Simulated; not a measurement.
The numbers below are computed, except where a source is named.
All-electron atom: neutral flerovium in [Rn] 5f14 6d10 7s2 7p1 6f1 (a chosen configuration; the ground configuration is not known). Level of theory: scalar-relativistic Kohn-Sham, LDA (Slater exchange, Perdew-Wang correlation), spin-polarised, spherical densities, finite nucleus; open shells are filled with parallel spins first (spin-orbit coupling, left out, can overturn this in heavy ions); Fermi nuclear charge, rms radius 6.1 fm (estimated from 0.836 A^(1/3) + 0.57 fm) (a radial shooting solver on a logarithmic mesh with Libxc functionals).

Unscreened Slater integrals over Kohn-Sham orbitals (eV). They are taken over the spin-up orbitals. Empty in this configuration: 7d.

F0(6f,6f): 1.4792
F2(6f,6f): 0.85157
F4(6f,6f): 0.57805
F6(6f,6f): 0.43142
F0(6f,7p): 1.8220
F2(6f,7p): 0.14191
G2(6f,7p): 0.019707
G4(6f,7p): 0.012607
F0(6f,7s): 1.8235
G3(6f,7s): 0.0036441
F0(6f,6d): 1.8238
F2(6f,6d): 0.036158
F4(6f,6d): 0.0034899
G1(6f,6d): 0.0022452
G3(6f,6d): 0.0012943
G5(6f,6d): 0.00089029
F0(6f,7d): 1.7758
F2(6f,7d): 0.55078
F4(6f,7d): 0.28536
G1(6f,7d): 0.46955
G3(6f,7d): 0.27480
G5(6f,7d): 0.18992
F0(7p,7p): 7.7140
F2(7p,7p): 4.2050
F0(7p,7s): 8.9284
G1(7p,7s): 4.3466
F0(7p,6d): 9.4357
F2(7p,6d): 3.1908
G1(7p,6d): 1.4679
G3(7p,6d): 1.1585
F0(7p,7d): 4.2189
F2(7p,7d): 1.4116
G1(7p,7d): 1.1106
G3(7p,7d): 0.69876
F0(7s,7s): 11.461
F0(7s,6d): 12.946
G2(7s,6d): 4.4269
F0(7s,7d): 4.3469
G2(7s,7d): 0.18798
F0(6d,6d): 15.950
F2(6d,6d): 8.4957
F4(6d,6d): 5.7126
F0(6d,7d): 4.4088
F2(6d,7d): 0.56166
F4(6d,7d): 0.19558
G0(6d,7d): 0.093664
G2(6d,7d): 0.11804
G4(6d,7d): 0.096529
F0(7d,7d): 3.2654
F2(7d,7d): 1.6221
F4(7d,7d): 1.0382

Derived for the open shells (J is the average intra-shell exchange parameter used in DFT+U). 7p: J = F2/5 = 0.8410 eV. 6f: F4/F2 = 0.679, F6/F2 = 0.507, J = (286 F2 + 195 F4 + 250 F6)/6435 = 0.07213 eV.

The calculation behind this took 0.76 s of wall time on one thread of Intel Xeon Platinum 8259CL. The host was shared with other jobs.
